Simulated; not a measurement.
Reactions of `O[SiH2]C[AsH2]`.

Calculated with an electronic-structure code (gas phase, PBE0-D4/def2-TZVP geometries, no zero-point term in ΔE). CBS: MP2 limit from def2 TZ/QZ plus the TZ coupled-cluster correction, frozen cores. This one scheme is used for every species. Triplets are unrestricted, without spin–orbit coupling. For As, Br outer-core shells are correlated without core-valence functions, which leaves a few kJ/mol of doubt a bond. Scalar relativity is left out up to krypton. Each species was taken in one conformer, which may not be the lowest.

**Question.** Order these by ΔE at CCSD(T)/CBS, lowest first. (An estimate is asked.)
A. `O[SiH2]C[AsH2]` + CH₃OH → `OCC[AsH2]` + silanol
B. `O[SiH2]C[AsH2]` → `C[SiH2][AsH]O`
C. `O[SiH2]C[AsH2]` → `[CH2]` (triplet) + `O[SiH2][AsH2]`
D. `O[SiH2]C[AsH2]` + `O=CS[SiH3]` → `O=CS[SiH2]O` + `[SiH3]C[AsH2]`
E. `O[SiH2]C[AsH2]` + `O[SiH]([SiH3])S` → `O[SiH2][SiH]([SiH3])S` + `OC[AsH2]`
F. `O[SiH2]C[AsH2]` + `FC[SiH2][SiH3]` → `[SiH3]C[AsH2]` + `OC(F)[SiH2][SiH3]`
G. `O[SiH2]C[AsH2]` + H₂O → `O[AsH2]` + `C[SiH2]O`
H. `O[SiH2]C[AsH2]` + `Br[SiH]1CO1` → `[AsH2][SiH]1CO1` + `O[SiH2]CBr`

**Answer.** D (-8.5 kJ/mol), G (+16.0 kJ/mol), A (+44.1 kJ/mol), B (+76.8 kJ/mol), H (+101.0 kJ/mol), F (+149.5 kJ/mol), E (+207.1 kJ/mol), C (+430.1 kJ/mol).

Largest T1 diagnostic: 0.017, for `O=CS[SiH3]`.

Wall-clock times of runs on species here (3 to 13 atoms): PBE0-D4/def2-TZVP relaxation (21 runs), 0.8 to 68 s each; PBE0-D4/def2-TZVP vibrational analysis (14 runs), 0.8 s to 3.5 min each. They ran on 2 to 4 threads of various AMD EPYC, Arm Neoverse and Intel Xeon processors (where recorded). Some hosts were shared with other jobs. The program was a development build.
